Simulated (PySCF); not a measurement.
Intended: C2H6O, charge +1, doublet, at a GFN2-xTB geometry (a state made from the parent by changing its charge; the spin is typed, not shown lowest), M06L/6-31G* in PySCF.

Here is a job for PySCF.
```python
from pyscf import gto, scf, dft

mol = gto.M(
    atom='''
C 
O  1 1.364630
C  2 1.364630 1 122.596960
H  1 1.094256 2 114.839413 3 -0.000001
H  1 1.108555 4 111.176954 2 123.748001
H  1 1.108555 4 111.176955 5 112.503997
H  3 1.094256 2 114.839412 1 0.000001
H  3 1.108555 7 111.176955 2 123.748002
H  3 1.108555 7 111.176955 8 112.503998
''',
    basis='6-31g*',
    charge=1,
    spin=1,
    verbose=4,
)

mf = dft.UKS(mol)
mf.xc = 'm6l'
mf.kernel()
mf.analyze()
```

What the program printed (banner, timings and long lists left out):

```
[INPUT]  5 H     -0.352907926781  -0.859504653907  -0.604650256886 AA   -0.666899328804  -1.624228398673  -1.142623386663 Bohr   0.0
[INPUT]  6 H     -0.352907929292   0.859504659179  -0.604650247927 AA   -0.666899333550   1.624228408635  -1.142623369732 Bohr   0.0
[INPUT]  7 H      1.510823938671  -0.000000017332   2.071907481659 AA    2.855043466525  -0.000000032752   3.915337695772 Bohr   0.0
[INPUT]  8 H      2.799318820268   0.859504659179   1.121252192273 AA    5.289945905647   1.624228408635   2.118859559963 Bohr   0.0
[INPUT]  9 H      2.799318820258  -0.859504658118   1.121252159961 AA    5.289945905629  -1.624228406630   2.118859498904 Bohr   0.0

nuclear repulsion = 84.6612086907234
number of shells = 30
number of NR pGTOs = 105
number of NR cGTOs = 54
basis = 6-31g*
ecp = {}

******** <class 'pyscf.dft.uks.UKS'> ********
method = UKS
initial guess = minao
damping factor = 0
level_shift factor = 0
DIIS = <class 'pyscf.scf.diis.CDIIS'>
diis_start_cycle = 1
diis_space = 8
diis_damp = 0
SCF conv_tol = 1e-09
SCF conv_tol_grad = None
SCF max_cycles = 50
direct_scf = True
direct_scf_tol = 1e-13
number electrons alpha = 13  beta = 12
XC library pyscf.dft.libxc version 7.1.2
    S. Lehtola, C. Steigemann, M. J. T. Oliveira, and M. A. L. Marques,  SoftwareX 7, 1–5 (2018)
XC functionals = m6l
Traceback (most recent call last):
  File "input.py", line 23, in <module>
  File "<string>", line 2, in kernel
  File "site-packages/pyscf/scf/hf.py", line 2089, in scf
  File "site-packages/pyscf/dft/uks.py", line 184, in dump_flags
  File "site-packages/pyscf/dft/rks.py", line 367, in dump_flags
  File "site-packages/pyscf/dft/libxc.py", line 301, in xc_reference
  File "site-packages/pyscf/dft/libxc.py", line 1435, in _get_xc
  File "site-packages/pyscf/dft/libxc.py", line 1426, in _get_system_xc
  File "site-packages/pyscf/dft/libxc.py", line 1279, in __init__
  File "site-packages/pyscf/dft/libxc.py", line 686, in parse_xc
  File "site-packages/pyscf/dft/libxc.py", line 637, in parse_token
KeyError: "LibXCFunctional: name 'M6L' not found."
```

Question: Why isn't this the intended calculation, and what should change?

Answer: The functional is misspelt as m6l. The program stops before any SCF cycle: `KeyError: "LibXCFunctional: name 'M6L' not found."`. Mend: type m06l.
```diff
 mf = dft.UKS(mol)
-mf.xc = 'm6l'
+mf.xc = 'm06l'
 mf.kernel()
```
The mended run converges to -154.64026 Eh.
